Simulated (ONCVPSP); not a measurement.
# Cutoff test, Pa, ONCV

ONCVPSP 4.0.1 input, shortened (lines: element, Z, core and valence counts, functional; n l f; lmax; l rc ep ncon nbas qcut; lloc lpopt rc5 dvloc0; l nproj debl; icmod fcfact rcfact), PBE, scalar-relativistic:

```
  Pa 91.00   13    6        4      upf
    1    0    2.00
    2    0    2.00
    2    1    6.00
    3    0    2.00
    3    1    6.00
    3    2   10.00
    4    0    2.00
    4    1    6.00
    4    2   10.00
    4    3   14.00
    5    0    2.00
    5    1    6.00
    5    2   10.00
    5    3    2.00
    6    0    2.00
    6    1    6.00
    6    2    1.00
    7    0    1.75
    7    1    0.25
    3
    0    2.20    0.00    4    9    4.20
    1    2.55    0.00    4    8    6.50
    2    3.65    0.00    4    8    3.60
    3    1.45    0.00    3    7    7.60
    4    5    1.25    6.00
    0    2    1.90
    1    2    2.50
    2    2    3.40
    3    2    1.70
    3    4.25    1.40
```

For each optimised wave give the share of its norm inside rc, the residual kinetic energy above qcut (Ha) and the cutoffs (Ha) for errors of 10, 1, 0.1 and 0.01 mHa per electron.

```csv
wave,norm inside rc,residual KE,10 mHa,1 mHa,0.1 mHa,0.01 mHa
6s,0.917,4.8e-04,5.9,8.0,31.6,51.0
7s,0.057,3.0e-04,4.6,7.6,13.1,38.5
6p,0.870,1.5e-08,7.7,11.3,14.0,16.0
7p,0.031,2.0e-09,2.4,8.3,12.1,14.8
6d,0.675,2.7e-06,3.1,4.3,5.2,6.0
d projector 2,0.212,3.5e-04,5.4,6.0,10.0,16.5
5f,0.521,7.4e-03,27.8,93.0,150.6,not reached
f projector 2,0.178,1.2e-02,29.3,48.7,102.8,186.7
```

The occupied waves need 93 Ha and 151 Ha for 1 and 0.1 mHa. Note: ghosts flagged at negative energy: s at -38.6 eV; GHOST(+) flagged for p at 69.9 eV, d at 142.1 eV. A true bound ghost makes a file unfit for plane-wave use.

The ONCVPSP run behind this took 9.8 s on one thread (processor not recorded). Command: `oncvpsp.x < Pa.dat > Pa.out`.
